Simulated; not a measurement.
Results of a calculation; reference values are marked as such.
Effect of the nuclear size on neutral oganesson, [Rn] 5f14 6d10 7s2 7p6. Level of theory: Dirac Kohn-Sham, LDA (Slater exchange, Perdew-Wang correlation), spin-unpolarised, spherical densities, finite nucleus; Fermi nuclear charge, rms radius 6.14 fm (a radial shooting solver on a logarithmic mesh with Libxc functionals). The rms radius is varied about that value; shifts are against it.

| rms radius (fm) | total energy shift (eV) | density at nucleus (e/bohr^3) | 1s1/2 shift (meV) | 2s1/2 shift (meV) | 6s1/2 shift (meV) | 6p1/2 shift (meV) | 7s1/2 shift (meV) | 7p1/2 shift (meV) | 7p3/2 shift (meV) |
|---|---|---|---|---|---|---|---|---|---|
| 5.1474 | -1530 | 7.33e+07 | -523000 | -120000 | -701 | -136 | -122 | -16.3 | 4.65 |
| 5.6935 | -680 | 6.579e+07 | -233000 | -53700 | -312 | -60.7 | -54.4 | -7.27 | 2.08 |
| 6.1352 | 0 | 6.072e+07 | 0.000 | 0.000 | 0.000 | 0.000 | 0.000 | 0.000 | 0.000 |
| 6.3683 | 358 | 5.834e+07 | 123000 | 28200 | 164 | 32.0 | 28.5 | 3.84 | -1.09 |
| 7.0432 | 1390 | 5.236e+07 | 477000 | 109000 | 635 | 125 | 111 | 14.9 | -4.26 |

Slopes of the eigenvalues against <r^2> in GHz/fm^2, as finite differences over the two radii next to the reference (eigenvalue slopes, not the field-shift constants of lines): 1s1/2 1.06e+07, 2s1/2 2430000, 6s1/2 14100, 6p1/2 2750, 7s1/2 2460, 7p1/2 330, 7p3/2 -94.2.

Time and hardware: 5 timed runs behind this took 0.29 to 0.3 s of wall time each (median 0.29 s), on one thread (processor not recorded).
